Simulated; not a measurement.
Compare A (`C[N]([SiH3])[ZnH]`) with its isomer B (`C[SiH2][Zn][NH2]`).

Program: an electronic-structure code. Geometries: PBE0-D4/def2-TZVP. ΔE: electronic, gas phase. CCSD(T)/CBS is the MP2 limit (def2-TZVPP, def2-QZVPP) plus CCSD(T) − MP2 in def2-TZVPP, frozen cores. DFT in def2-TZVPP. B3LYP here is the variant with VWN-RPA as its local correlation; programs differ in this. Scalar relativity is left out up to krypton. Each species was taken in one conformer, which may not be the lowest.

**Question.** Which is lower in electronic energy at CCSD(T)/CBS, and by how much? (An estimate is asked.)

**Answer.** The calculation gave: B, by 12.0 kcal/mol.

**Question.** Give E(B) − E(A) in kcal/mol with BLYP-D4, CCSD(T)/def2-TZVPP, B3LYP, B3LYP-D4, PBE0-D4, PBE-D4, CCSD(T)/def2-SVP. (Best estimate.)

**Answer.** The calculation gave: BLYP-D4 -10.9, CCSD(T)/def2-TZVPP -9.8, B3LYP -12.6, B3LYP-D4 -10.7, PBE0-D4 -13.5, PBE-D4 -14.5, CCSD(T)/def2-SVP -4.4. None reverses the order clearly.

**Question.** Does the order hold for the free energy at 298.15 K (harmonic terms from PBE0-D4)? (Estimate.)

**Answer.** The calculation gave: Yes: G(B) − G(A) = -11.0 kcal/mol, for one conformer each. Modes under 60 cm⁻¹, often nearly free rotors, make the harmonic entropy too high.

Largest T1 diagnostic: 0.015.

The D4 term adds +2.0 kcal/mol with B3LYP and +1.0 kcal/mol with PBE0; it sums over pairs of atoms, weighted by their polarisabilities, and B3LYP, whose exchange is more repulsive, gets the larger term. In def2-TZVPP, CCSD(T) changes the Hartree–Fock value by −2.5 kcal/mol (the triples alone add −0.1 kcal/mol) and MP2 changes it by −2.5 kcal/mol.

Wall times of runs on species here (11 atoms): BLYP-D4/def2-TZVPP single point (2 runs), 1.2 to 4.9 s each; PBE0-D4/def2-TZVPP single point (2 runs), 1.9 to 7.5 s each; B3LYP-D4/def2-TZVPP single point (2 runs), 3.2 to 12 s each; PBE0-D4/def2-TZVP vibrational analysis (2 runs), 85 s to 4.9 min each. They ran on 4 threads of Intel Xeon 6985P-C or Intel Xeon at 2.5 GHz. The hosts were shared, and the program was a development build.
